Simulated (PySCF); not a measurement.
A mixed set of molecules. Theory: PySCF, TDDFT PBE0/def2-SVPD, vertical, gas phase, core orbitals frozen in the response. Geometries: GFN2-xTB; one conformer of each isolated species. Triplets are in the Tamm–Dancoff approximation.

Problem. Rank by computed lowest singlet excitation energy, lowest first.
A. `FC(F)(F)c1nsc(c1)C`
B. `Cc1nsnc1C1CC1`
C. `C=C[Si@H](C#N)C=O`
D. `O=CO[C@@H]1OCO[C@H](F)O1`
E. `C1CN1`
F. `COc1nnncc1F`
G. `n1(C(=O)C)nncc1F`

Solution. C (3.22 eV), F (3.72 eV), G (4.61 eV), B (5.08 eV), A (5.52 eV), D (5.95 eV), E (6.65 eV).

```json
{"SMILES": "C=C[Si@H](C#N)C=O", "S1 (eV)": "3.22", "α (au)": "79.0", "first f ≥ 0.01 (nm)": "224", "T1 (eV)": "2.49", "LUMO (eV)": "-2.28", "gap (eV)": "5.37", "S1 mainly": "H→L (95%)"}
{"SMILES": "COc1nnncc1F", "S1 (eV)": "3.72", "α (au)": "71.3", "first f ≥ 0.01 (nm)": "226", "T1 (eV)": "2.78", "LUMO (eV)": "-1.84", "gap (eV)": "5.43", "S1 mainly": "H→L (98%)"}
{"SMILES": "CC(=O)n1nncc1F", "S1 (eV)": "4.61", "α (au)": "69.0", "first f ≥ 0.01 (nm)": "234", "T1 (eV)": "3.92", "LUMO (eV)": "-2.00", "gap (eV)": "6.17", "S1 mainly": "H-1→L (87%)"}
{"SMILES": "Cc1nsnc1C1CC1", "S1 (eV)": "5.08", "α (au)": "98.4", "first f ≥ 0.01 (nm)": "243", "T1 (eV)": "3.63", "LUMO (eV)": "-1.27", "gap (eV)": "5.79", "S1 mainly": "H-1→L (99%)"}
{"SMILES": "Cc1cc(C(F)(F)F)ns1", "S1 (eV)": "5.52", "α (au)": "83.3", "first f ≥ 0.01 (nm)": "216", "T1 (eV)": "3.82", "LUMO (eV)": "-1.62", "gap (eV)": "6.43", "S1 mainly": "H-2→L (98%)"}
{"SMILES": "O=CO[C@@H]1OCO[C@H](F)O1", "S1 (eV)": "5.95", "α (au)": "64.4", "first f ≥ 0.01 (nm)": "161", "T1 (eV)": "5.35", "LUMO (eV)": "-0.48", "gap (eV)": "8.33", "S1 mainly": "H→L (93%)"}
{"SMILES": "C1CN1", "S1 (eV)": "6.65", "α (au)": "31.6", "first f ≥ 0.01 (nm)": "167", "T1 (eV)": "6.39", "LUMO (eV)": "0.97", "gap (eV)": "8.05", "S1 mainly": "H→L (94%)"}
```

H and L stand for HOMO and LUMO.

Mean S1 by what the SMILES shows (count): an aromatic ring 4.73 eV (4); a double or triple bond but no aromatic ring 4.59 eV (2).

Time and hardware: 7 timed runs behind this (TDDFT PBE0/def2-SVPD; inputs of 8 to 17 atoms) needed 3.4 s to 2 min of wall time each (median 49 s), on one thread of various Arm Neoverse and Intel Xeon processors (where recorded). Some hosts were shared with other jobs, which can slow a run.
